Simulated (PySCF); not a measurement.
A survey of ²⁹Si NMR shifts

PySCF calculation with NMR shieldings at PBE0/pcSseg-1/GIAO and structure optimised with GFN2-xTB; one conformer, fast rotation and ring inversion assumed for equivalent nuclei, non-relativistic Hamiltonian, no solvent.

Shieldings were converted by a linear fit to measured shifts: ²⁹Si (scatter 8.9 ppm rms, 25.8 ppm with the 6 outliers that the fit left out vs TMS, solution or neat liquid). Occasional misses reach two or three times the rms, and more in compound classes unlike the fitted ones.

**Question.** Give the ²⁹Si shifts of `O[Si@@H]1CN[Si@@H](N([SiH3])[SiH3])N1`, `CC#C[Si@H]([SiH2]Cl)C(Cl)Cl`, `CS[SiH2][SiH2]C[C@H](F)[SiH3]`, `F[C@H]([SiH3])C[SiH2]CS[SiH3]`.

**Answer.** 
```json
{"compound": "[OH:1][Si@@H:2]1[CH2:3][NH:4][Si@@H:5]([N:6]([SiH3:7])[SiH3:8])[NH:9]1", "environment": "Si2: silicon bonded to C, N, O, H, in a 5-membered ring", "δ (ppm)": "-22.6"}
{"compound": "[OH:1][Si@@H:2]1[CH2:3][NH:4][Si@@H:5]([N:6]([SiH3:7])[SiH3:8])[NH:9]1", "environment": "Si5: silicon bonded to 3 N, H, in a 5-membered ring", "δ (ppm)": "-30.8"}
{"compound": "[OH:1][Si@@H:2]1[CH2:3][NH:4][Si@@H:5]([N:6]([SiH3:7])[SiH3:8])[NH:9]1", "environment": "Si7/8: silicon bonded to N, 3 H (×2)", "δ (ppm)": "-54.2"}
{"compound": "[CH3:1][C:2]#[C:3][Si@H:4]([SiH2:5][Cl:6])[CH:7]([Cl:8])[Cl:9]", "environment": "Si5: silicon bonded to Cl, Si, 2 H", "δ (ppm)": "-40.1"}
{"compound": "[CH3:1][C:2]#[C:3][Si@H:4]([SiH2:5][Cl:6])[CH:7]([Cl:8])[Cl:9]", "environment": "Si4: silicon bonded to 2 C, Si, H", "δ (ppm)": "-56.0"}
{"compound": "[CH3:1][S:2][SiH2:3][SiH2:4][CH2:5][C@H:6]([F:7])[SiH3:8]", "environment": "Si3: silicon bonded to S, Si, 2 H", "δ (ppm)": "-46.9"}
{"compound": "[CH3:1][S:2][SiH2:3][SiH2:4][CH2:5][C@H:6]([F:7])[SiH3:8]", "environment": "Si8: silicon bonded to C, 3 H", "δ (ppm)": "-61.5"}
{"compound": "[CH3:1][S:2][SiH2:3][SiH2:4][CH2:5][C@H:6]([F:7])[SiH3:8]", "environment": "Si4: silicon bonded to C, Si, 2 H", "δ (ppm)": "-66.8"}
{"compound": "[F:1][C@H:2]([SiH3:3])[CH2:4][SiH2:5][CH2:6][S:7][SiH3:8]", "environment": "Si5: silicon bonded to 2 C, 2 H", "δ (ppm)": "-37.1"}
{"compound": "[F:1][C@H:2]([SiH3:3])[CH2:4][SiH2:5][CH2:6][S:7][SiH3:8]", "environment": "Si8: silicon bonded to S, 3 H", "δ (ppm)": "-52.0"}
{"compound": "[F:1][C@H:2]([SiH3:3])[CH2:4][SiH2:5][CH2:6][S:7][SiH3:8]", "environment": "Si3: silicon bonded to C, 3 H", "δ (ppm)": "-61.5"}
```

**Question.** Match the shifts 5.3, -27.3, -47.1 ppm to `CNC[Si@](N)(C#N)SC`, `COC[Si]1(CCl)COC1`, `COC(=O)C[C@](C)([SiH3])Cl`.

**Answer.** 5.3: COC[Si]1(CCl)COC1 (silicon bonded to 4 C, in a 4-membered ring); -27.3: CNC[Si@](N)(C#N)SC (silicon bonded to 2 C, N, S); -47.1: COC(=O)C[C@](C)([SiH3])Cl (silicon bonded to C, 3 H).

Run times: 7 timed runs behind this (PBE0/pcSseg-1 NMR shielding; inputs of 16 to 22 atoms) took 48 s to 2 min of wall time each (median 73 s), on one thread of various Arm Neoverse and Intel Xeon processors. The hosts were shared with other jobs, which can slow a run.
